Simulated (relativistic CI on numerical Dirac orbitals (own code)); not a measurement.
Calculated at this level of theory: Dirac-Coulomb-Breit CI, separate exchange-only KLI orbitals for each configuration, a model potential for QED, unscaled Slater integrals (own radial code, finite nucleus).

CI space (outside the closed core 1s2): 2s2 2p2, 2s 2p3, 2p4, 2s2 2p 3s, 2s2 2p 3p, 2s2 2p 3d, 2p3 3s, 2s 2p2 3s, 2p3 3p, 2s2 2p 4s, 2s2 3s2, 2p3 3d, 2s2 2p 4p, 2s 2p2 3p, 2s2 2p 4d, 2s2 2p 4f, 2s2 3s 3p, 2s 2p2 3d, 2s2 3s 3d, 2s2 2p 5s, 2s2 3p2, 2s2 2p 5p, 2s2 2p 5d, 2s2 2p 5f, 2s2 2p 5g, 2s2 3p 3d, 2s2 3d2, 2s 2p 3s2, 2s 2p2 4s, 2s 2p 3s 3p, 2s 2p2 4p, 2s 2p2 4d, 2s 2p2 4f, 2s 2p 3s 3d, 2s 2p 3p2, 2s 2p 3p 3d. Levels of other configurations are missing.

At this charge energies of transitions that change n are usually good to better than 1 %, and those within a shell (Δn = 0) to a few per cent.

Outline of the computed level scheme of Ts CXII. Lowest level of each configuration: 2s2 2p2 3P_0 at 0.0 eV; 2s 2p3 3P°_2 at 14981.7 eV; 2p4 3P_2 at 30248.2 eV; 2s2 2p 3s 3P°_0 at 35028.2 eV; 2s2 2p 3p 3D_1 at 35142.5 eV; 2s 2p2 3s 5P_1 at 35486.4 eV; 2s 2p2 3p 3P°_1 at 35630.6 eV; 2s2 2p 3d 3F°_2 at 39589.0 eV; 2s 2p2 3d 3D_2 at 40052.6 eV.

Some strong electric-dipole decays among the lowest 39 levels: 2s2 2p 3d 3D°_1 → 2s2 2p2 3P_0 (1.6e+16 s⁻¹); 2s 2p2 3d 3D_3 → 2s 2p3 3P°_2 (1.0e+16 s⁻¹); 2s2 2p 3d 3F°_3 → 2s2 2p2 1D_2 (1.0e+16 s⁻¹); 2s2 2p 3d 3P°_2 → 2s2 2p2 3P_1 (9.2e+15 s⁻¹); 2s 2p2 3d 3D_2 → 2s 2p3 1P°_1 (9.1e+15 s⁻¹); 2s 2p2 3p 3P°_1 → 2s2 2p2 3P_0 (5.2e+15 s⁻¹); 2p4 1S_0 → 2s 2p3 1P°_1 (3.4e+15 s⁻¹); 2s 2p3 1D°_2 → 2s2 2p2 1D_2 (3.1e+15 s⁻¹).

LS names give the leading component of a level, which can be under half, so a name can repeat, a term be missing and a line seem to break the LS rules.

Timing: the calculation behind this took 5.3 s of wall time on one thread (processor not recorded).
